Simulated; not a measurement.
A set of 12 reactions (group exchange), with CCSD(T)/CBS values in kJ/mol:

| reaction | ΔE |
| --- | --- |
| `C[BH][SnH2][GaH2]` + `CC(C)N` → `CBC(C)N` + `[CH3][SnH2][GaH2]` | -10.4 |
| `C=CC[SiH2]F` + `F[SiH](F)S` → `F[SiH2][SiH](F)S` + `C=CCF` | 255.8 |
| `O[SiH](Br)[O][AlH2]` + CH₃NH₂ → `NC[SiH](O)Br` + `[OH][AlH2]` | 141.0 |
| `CCCCCCC` + `CCCl` → `CCCCCCCCCl` + CH₄ | -10.4 |
| `CC(C)BO` + `N[SiH]1SS1` → `OB[SiH]1SS1` + `CC(C)N` | 135.4 |
| `[SiH3][SiH2][SiH2][SiH2][GeH2][SiH3]` + GeH₄ → `[SiH3][SiH2][SiH2][SiH2][GeH3]` + `[SiH3][GeH3]` | 8.6 |
| `[PH2][GaH2]` + `[CH3][AlH][CH3]` → `[CH3][AlH][CH2][GaH2]` + PH₃ | 31.2 |
| `[F][AlH][SiH2]Cl` + `C=C=CN` → `[AlH2][SiH2]Cl` + `NC=C=CF` | 277.2 |
| `C[SiH]` + `C=C(C)C` → `CC=C(C)C` + `[SiH2]` | 39.6 |
| `FC1(CCl)O[SiH2]1` + `CC[SiH3]` → `CC([SiH3])CCl` + `FC1O[SiH2]1` | 11.2 |
| `CO[SiH2][SiH2]N` + `CCF` → `CC(F)[SiH2]N` + `CO[SiH3]` | 8.3 |
| `C[N](C)[GaH2]` + `[CH3][SbH][OH]` → `[CH3][Sb]([OH])[GaH2]` + `CNC` | 11.7 |

Isolated molecules relaxed with PBE0-D4/def2-TZVP; ΔE leaves out vibrations. CBS: MP2 limit from def2 TZ/QZ plus the TZ coupled-cluster correction, frozen cores. This one scheme is used for every species. Functionals use def2-TZVPP. B3LYP here is the variant with VWN-RPA as its local correlation; programs differ in this. Elements past krypton have def2 core potentials. For Br, Ga, Ge, Sb, Sn outer-core shells are correlated without core-valence functions, which leaves a few kJ/mol of doubt a bond. Scalar relativity is left out up to krypton. Each species was taken in one conformer, which may not be the lowest.

Give the mean, mean absolute and largest difference (level minus CCSD(T)/CBS, kJ/mol) for: r2SCAN-D4, PBE0-D4, ωB97X-V, ωB97M-V, B2PLYP, PBE, PBE0, B3LYP, HF/def2-TZVPP, MP2/def2-TZVPP, SCS-MP2/def2-TZVPP, HF/def2-QZVPP, HF/CBS(def2), CCSD/CBS(def2). (Best estimate.)

Computed: 
| level | mean | mean absolute | largest |
| --- | --- | --- | --- |
| r2SCAN-D4 | -1.2 | 4.7 | -15.7 |
| PBE0-D4 | -4.2 | 8.4 | -22.5 |
| ωB97X-V | -3.0 | 4.6 | -16.1 |
| ωB97M-V | -2.0 | 4.0 | -12.3 |
| B2PLYP | -0.4 | 3.2 | -6.8 |
| PBE | -6.6 | 12.7 | -33.5 |
| PBE0 | -4.1 | 9.4 | -22.6 |
| B3LYP | -2.4 | 7.0 | -16.8 |
| HF/def2-TZVPP | 1.8 | 7.9 | 29.4 |
| MP2/def2-TZVPP | 2.0 | 3.8 | 15.8 |
| SCS-MP2/def2-TZVPP | 1.0 | 3.0 | 7.9 |
| HF/def2-QZVPP | 2.7 | 7.9 | 32.2 |
| HF/CBS(def2) | 2.8 | 7.9 | 32.6 |
| CCSD/CBS(def2) | 0.6 | 1.6 | 4.3 |

The largest T1 diagnostic in the set is 0.015, for `OB[SiH]1SS1` (customary mark 0.02).

CCSD(T)/CBS is a level of theory with its own doubt, and the functionals carry their triple-zeta basis error, so these figures describe this set and don't rank the functionals.

Wall times of runs on species here (3 to 26 atoms): PBE0-D4/def2-TZVPP single point (47 runs), 0.25 to 12 s each on 2 to 4 threads, plus one NVIDIA H100 GPU for 5 of the runs; B97M-V/def2-TZVPP single point (40 runs), 0.65 to 19 s each on 2 to 4 threads, plus one NVIDIA H100 GPU for 5 of the runs; MP2/def2-QZVPP single point (38 runs), 2.4 to 45 s each on 2 to 4 threads, plus one NVIDIA H100 GPU for 8 of the runs; PBE0-D4/def2-TZVP vibrational analysis (36 runs), 0.9 s to 4.2 min each on 2 to 4 threads, plus one NVIDIA H100 GPU for 3 of the runs. They ran on various AMD EPYC, Arm Neoverse and Intel Xeon processors (where recorded). Some hosts and some GPUs were shared, so the times are rough. The program was a development build.
